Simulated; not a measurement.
All-electron atom: Cf+ in [Rn] 5f10 7s1. Calculated with a radial shooting solver on a logarithmic mesh with Libxc functionals: scalar-relativistic Kohn-Sham, PBEsol, spin-unpolarised, spherical densities, point nucleus; hard spherical wall at 15 bohr.

Normalised radial functions P(r) = r R(r), r in bohr:

r	5s	6s
0.001355	0.2225	0.0991
0.001881	0.2604	0.1160
0.002611	0.2955	0.1316
0.003625	0.3198	0.1423
0.005032	0.3206	0.1427
0.006985	0.2804	0.1247
0.00962	0.1833	0.0814
0.01335	0.0131	0.0055
0.01854	-0.2120	-0.0947
0.02573	-0.4189	-0.1866
0.03572	-0.4662	-0.2069
0.04959	-0.2091	-0.0910
0.06829	0.2976	0.1352
0.0948	0.6700	0.2968
0.1316	0.3254	0.1325
0.1827	-0.6043	-0.2820
0.2536	-0.8911	-0.3628
0.3521	0.2165	0.1893
0.4848	1.4404	0.5920
0.673	1.4058	0.0610
0.9343	0.6005	-0.8284
1.297	0.1170	-1.0341
1.8	0.0092	-0.6120
2.479	0.0003	-0.2036
3.442	0.0000	-0.0339
4.778	0.0000	-0.0024
6.633	0.0000	-0.0001
9.208	0.0000	0.0000
12.78	0.0000	0.0000

5s: eigenvalue -409.10 eV, 4 radial nodes at r = 0.0136, 0.0572, 0.149, 0.336 bohr, <r> = 0.589 bohr, 90 % of the charge inside 0.829 bohr. 6s: eigenvalue -63.064 eV, 5 radial nodes at r = 0.0136, 0.0570, 0.147, 0.321, 0.688 bohr, <r> = 1.30 bohr, 90 % of the charge inside 1.85 bohr.

Timing: the run behind this took 0.29 s (wall time) on one thread (processor not recorded).
